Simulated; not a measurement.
A set of 12 reactions (redistribution), with CCSD(T)/CBS values in kJ/mol:

```tsv
reaction	ΔE
`B[SiH2]/C=C/O` + `CB([SiH3])CCl` → `BB(C)CCl` + `O/C=C/[SiH2][SiH3]`	-34.8
`C[SiH](N)[SeH]` + `NBF` → `C[SiH2]N` + `NB(F)[SeH]`	28.7
`[CH3][Ge][O][SiH3]` + `BC=O` → `[CH3][GeH]` + `O=CBO[SiH3]`	-39.0
`O[SiH]([AlH2])S` + `CB(F)[SiH3]` → `C[B](F)[AlH2]` + `O[SiH]([SiH3])S`	25.7
`[OH][GeH]1[O][SiH2]1` + `[Cl][GaH2]` → `[O]1[SiH2][GeH2]1` + `[OH][GaH][Cl]`	-33.4
`N=[CH][Al]([SH])[Cl]` + `BC(C)F` → `[F][Al]([SH])[Cl]` + `BC(C)C=N`	-256.0
`[OH][GeH2][SnH3]` + `N=CBN` → `[GeH3][SnH3]` + `N=C(O)BN`	1.3
`C[O][SnH2][SeH]` + `O=CO[SiH3]` → `C[O][SnH3]` + `O=C([SeH])O[SiH3]`	118.2
`CO[SiH2]CN` + `O[SiH]` → `NC[SiH3]` + `CO[Si]O`	-71.7
`[F][Ga]([SH])[SH]` + `N[Si]F` → `[NH2][Ga]([F])[SH]` + `F[Si]S`	66.2
`[CH3][In]([F])[I]` + `[OH][AlH][CH2]F` → `[CH3][In]([OH])[F]` + `F[CH2][AlH][I]`	105.4
`C[Si](F)(Cl)C#N` + `BS[SiH3]` → `B[Si](C)(F)Cl` + `N#CS[SiH3]`	192.1
```

Gas-phase electronic energies from the program, PBE0-D4/def2-TZVP geometries. CCSD(T)/CBS is the MP2 limit (def2-TZVPP, def2-QZVPP) plus CCSD(T) − MP2 in def2-TZVPP, frozen cores. This one scheme is used for every species. Double bonds are as drawn, so ΔE can hold a change between cis and trans. Functionals use def2-TZVPP. B3LYP here is the variant with VWN-RPA as its local correlation; programs differ in this. def2 core potentials past Kr. For Ga, Ge, I, In, Se, Sn outer-core shells are correlated without core-valence functions, which leaves a few kJ/mol of doubt a bond. Scalar relativity is left out up to krypton. One conformer a species, not always the lowest. Close contacts that the SMILES don't draw, and that count in the energies: Cl···B 2.32 Å in `CB([SiH3])CCl`; S···Al 2.49 Å in `O[SiH]([AlH2])S`.

Q: Give the mean, mean absolute and largest difference (level minus CCSD(T)/CBS, kJ/mol) for: r2SCAN-D4, B3LYP-D4, ωB97M-V, B2PLYP, PBE, r2SCAN, PBE0, B3LYP, HF/def2-TZVPP, SCS-MP2/def2-TZVPP, CCSD/def2-TZVPP, CCSD(T)/def2-TZVPP, MP2/def2-QZVPP, HF/CBS(def2). (Estimate.)

A: The calculation gave: 
| level | mean | mean absolute | largest |
| --- | --- | --- | --- |
| r2SCAN-D4 | 0.7 | 8.2 | 16.0 |
| B3LYP-D4 | -1.2 | 5.9 | 14.0 |
| ωB97M-V | 0.4 | 5.0 | 10.1 |
| B2PLYP | -1.0 | 4.2 | -9.5 |
| PBE | 0.0 | 11.9 | 22.6 |
| r2SCAN | 0.5 | 8.3 | 15.2 |
| PBE0 | -0.7 | 7.2 | -14.4 |
| B3LYP | -2.2 | 7.5 | -19.9 |
| HF/def2-TZVPP | -5.9 | 14.6 | -79.2 |
| SCS-MP2/def2-TZVPP | -0.4 | 2.8 | -9.5 |
| CCSD/def2-TZVPP | -2.0 | 3.9 | -11.9 |
| CCSD(T)/def2-TZVPP | -0.7 | 2.5 | -11.9 |
| MP2/def2-QZVPP | 1.4 | 4.8 | 18.6 |
| HF/CBS(def2) | -6.1 | 14.4 | -80.2 |

The largest T1 diagnostic in the set is 0.021, for `BC=O` (customary mark 0.02).

CCSD(T)/CBS is a level of theory with its own doubt, and the functionals carry their triple-zeta basis error, so these figures describe this set and don't rank the functionals.

Wall times of runs on species here (4 to 14 atoms): PBE0-D4/def2-TZVPP single point (48 runs), 0.3 to 8 s each on 2 to 4 threads; r2SCAN-D4/def2-TZVPP single point (48 runs), 0.8 to 11 s each on 2 to 4 threads; wB97M-V/def2-TZVPP single point (48 runs), 1.2 to 27 s each on 2 to 4 threads; CCSD(T)/def2-QZVPP single point (7 runs), 2.4 s to 3.8 min each on 2 to 4 threads, plus one NVIDIA H100 GPU for 3 of the runs; PBE0-D4/def2-TZVP relaxation (48 runs), 2.1 s to 2.2 min each on 2 to 4 threads, plus one NVIDIA H100 GPU for one of the runs; PBE0-D4/def2-TZVP vibrational analysis (38 runs), 6 s to 7.9 min each on 2 to 4 threads, plus one NVIDIA H100 GPU for one of the runs. They ran on various AMD EPYC, Arm Neoverse and Intel Xeon processors (where recorded). Some hosts and some GPUs were shared with other jobs. The program was a development build.
